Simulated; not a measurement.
A set of 12 reactions (ligand exchange), with CCSD(T)/CBS values in kJ/mol:

| reaction | ΔE |
| --- | --- |
| `C[S][Al]([NH2])[F]` + `O[SiH3]` → `[NH2][Al]([F])[O][SiH3]` + CH₃SH | -56.3 |
| `[CH3][GaH][F]` + CH₃OH → `C[O][GaH][CH3]` + H–F | 31.6 |
| `C=C[SiH](O)O[SiH2]O` + `C[SiH2]N` → `C[SiH2]N[SiH2]O` + `C=C[SiH](O)O` | 50.3 |
| `BC[SiH2]BO` + CH₃SH → `BSC` + `C[SiH2]BO` | -85.4 |
| `O[SiH2]O` + `C[SiH](O)O` → `C[SiH](O)O[SiH2]O` + H₂O | -22.1 |
| `[CH3][Sn]([CH3])([CH3])[Cl]` + HBr → `[CH3][Sn]([CH3])([CH3])[Br]` + HCl | -16.7 |
| `B[SiH]1BO1` + `CCNC` → `BN(C)CC` + `B1O[SiH2]1` | -160.8 |
| `Cl[SiH](Cl)C[CH2][GeH3]` + `CNBF` → `C[N]([GeH3])BF` + `CC[SiH](Cl)Cl` | -21.8 |
| `N[Si@H](Cl)[Si@@H](N)F` + `N[SiH](O)O` → `N[Si@H](Cl)O[Si@@H](N)O` + `N[SiH2]F` | -142.7 |
| `B[SiH2]CN` + `OB(S)Cl` → `BSB(O)Cl` + `NC[SiH3]` | -100.7 |
| `[F][AlH][SeH]` + CH₃NH₂ → `C[NH][AlH][F]` + H₂Se | 28.2 |
| `C[SiH2]OC(F)F` + `C=N` → `C=N[SiH2]C` + `OC(F)F` | 47.4 |

Computed with an electronic-structure code on PBE0-D4/def2-TZVP structures; ΔE is electronic, products minus reactants. CCSD(T)/CBS is the MP2 limit (def2-TZVPP, def2-QZVPP) plus CCSD(T) − MP2 in def2-TZVPP, frozen cores. This one scheme is used for every species. DFT in def2-TZVPP. B3LYP here is the variant with VWN-RPA as its local correlation; programs differ in this. def2 core potentials past Kr. For Br, Ga, Ge, Se, Sn outer-core shells are correlated without core-valence functions, which leaves a few kJ/mol of doubt a bond. Scalar relativity is left out up to krypton. Each species was taken in one conformer, which may not be the lowest.

Q: Give the mean, mean absolute and largest difference (level minus CCSD(T)/CBS, kJ/mol) for: PBE-D4, PBE0-D4, B3LYP-D4, ωB97M-V, PBE, r2SCAN, PBE0, B3LYP, SCS-MP2/def2-TZVPP, CCSD/def2-TZVPP, HF/def2-QZVPP, SCS-MP2/def2-QZVPP, MP2/CBS(def2), CCSD/CBS(def2). (Best estimate.)

A: the program gave:
| level | mean | mean absolute | largest |
| --- | --- | --- | --- |
| PBE-D4 | 5.5 | 8.5 | 30.9 |
| PBE0-D4 | 4.1 | 5.8 | 18.3 |
| B3LYP-D4 | 0.8 | 3.1 | 7.5 |
| ωB97M-V | 0.9 | 2.5 | 9.4 |
| PBE | 6.5 | 10.1 | 31.7 |
| r2SCAN | 2.7 | 4.1 | 11.3 |
| PBE0 | 5.0 | 7.2 | 19.1 |
| B3LYP | 2.3 | 5.7 | 16.1 |
| SCS-MP2/def2-TZVPP | -2.7 | 4.4 | -9.5 |
| CCSD/def2-TZVPP | -0.5 | 3.0 | -7.7 |
| HF/def2-QZVPP | -0.4 | 10.0 | -29.7 |
| SCS-MP2/def2-QZVPP | -2.4 | 3.8 | -9.9 |
| MP2/CBS(def2) | -2.5 | 3.1 | -9.3 |
| CCSD/CBS(def2) | 0.3 | 1.7 | -4.0 |

The largest T1 diagnostic in the set is 0.021, for `B[SiH]1BO1` (customary mark 0.02).

CCSD(T)/CBS is a level of theory with its own doubt, and the functionals carry their triple-zeta basis error, so these figures describe this set and don't rank the functionals.

Wall times of runs on species here (2 to 15 atoms): PBE-D4/def2-TZVPP single point (47 runs), 0.2 to 12 s each on 2 to 4 threads, plus one NVIDIA H100 GPU for 8 of the runs; B97M-V/def2-TZVPP single point (39 runs), 0.45 to 25 s each on 2 to 4 threads, plus one NVIDIA H100 GPU for 3 of the runs; MP2/def2-QZVPP single point (37 runs), 4.3 to 73 s each on 2 to 4 threads, plus one NVIDIA H100 GPU for 9 of the runs; PBE0-D4/def2-TZVP vibrational analysis (38 runs), 0.8 s to 17 min each on 2 to 4 threads, plus one NVIDIA H100 GPU for 3 of the runs. They ran on various AMD EPYC, Arm Neoverse and Intel Xeon processors (where recorded). Some hosts and some GPUs were shared with other jobs. The program was a development build.
